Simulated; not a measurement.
Reactions of C$_{3}$H$_{4}$FN, SMILES `C=C=C(N)F`.

Computed with an electronic-structure code on PBE0-D4/def2-TZVP structures; ΔE is electronic, products minus reactants. CCSD(T)/CBS adds triple-zeta CCSD(T) − MP2 to the extrapolated MP2 energy (def2 sets, frozen cores). This one scheme is used for every species, atoms too. Functionals use def2-TZVPP. B3LYP here is the variant with VWN-RPA as its local correlation; programs differ in this. Open shells (•) are unrestricted, without spin–orbit coupling. Spin–orbit coupling would lower the free atoms: a little for C, F. One conformer a species, not always the lowest.

```
                                         reaction  PBE0-D4 (kJ/mol)  ωB97X-V (kJ/mol)  B3LYP-D4 (kJ/mol)  B2PLYP (kJ/mol)  CCSD(T)/CBS(def2) (kJ/mol)
                        `C=C=C(N)F` → `C=CC(=N)F`              -111              -120               -114             -119                        -121
`C=C=C(N)F` + `N[SiH3]` → `C=C=C(F)N[SiH3]` + NH₃                -7                -7                 -9               -5                         -10
                        `C=C=C(N)F` → `CC(F)=C=N`               -15               -19                -17              -18                         -15
                        `C=C=C(N)F` → `C=NC(=C)F`               -55               -61                -60              -62                         -63
                `C=C=C(N)F` + H₂ → `C=C=CN` + H–F               -91               -86                -87              -93                        -102
                       `C=C=C(N)F` → `NC1=C(F)C1`                82                85                105              100                          97
                       `C=C=C(N)F` → `NC1(F)C=C1`                39                30                 59               51                          40
                          `C=C=C(N)F` → `N=C=CCF`               -31               -37                -33              -37                         -33
              `C=C=C(N)F` → 3 C• + F• + 4 H• + N•              3734              3691               3708             3662                        3673
            `C=C=C(N)F` + H₂O → `C=C=C(O)F` + NH₃                16                14                 16               15                          19
```

Largest T1 diagnostic: 0.013, for `CC(F)=C=N`.

Wall-clock times of runs on species here (2 to 12 atoms): PBE0-D4/def2-TZVPP single point (15 runs), 0.05 to 4.5 s each; B3LYP-D4/def2-TZVPP single point (15 runs), 0.1 to 6.5 s each; wB97X-V/def2-TZVPP single point (15 runs), 0.15 to 10 s each; PBE0-D4/def2-TZVP relaxation (15 runs), 0.15 to 66 s each; CCSD(T)/def2-TZVPP single point (15 runs), 0.1 s to 5.9 min each; PBE0-D4/def2-TZVP vibrational analysis (14 runs), 0.15 s to 3.1 min each. They ran on 2 to 4 threads of various AMD EPYC, Arm Neoverse and Intel Xeon processors (where recorded). Some hosts were shared, and the program was a development build.
